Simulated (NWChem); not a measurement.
|  | SMILES | formula | geometry optimised at |
|---|---|---|---|
| A | [Cd]([SH])[GeH3] | CdGeH4S | PBE0/def2-SVP |
| B | [SH][Cr](=[O])([SH])=[S] | CrH2S3O | PBE-D3(BJ)/def2-SVP |
| C | [SiH3][SbH2] | SiSbH5 | PBE0/def2-SVP |
| D | CB(O)I | CH4BIO | PBE-D3(BJ)/def2-SVP |

Problem. Rank by dipole moment, lowest first, as NWChem gives it at TPSS/def2-SVP; def2 core potentials past Kr. Flexible species stand in one conformer each, which need not be the lowest.

Solution. C (0.20 D), D (1.06 D), A (1.37 D), B (2.58 D)
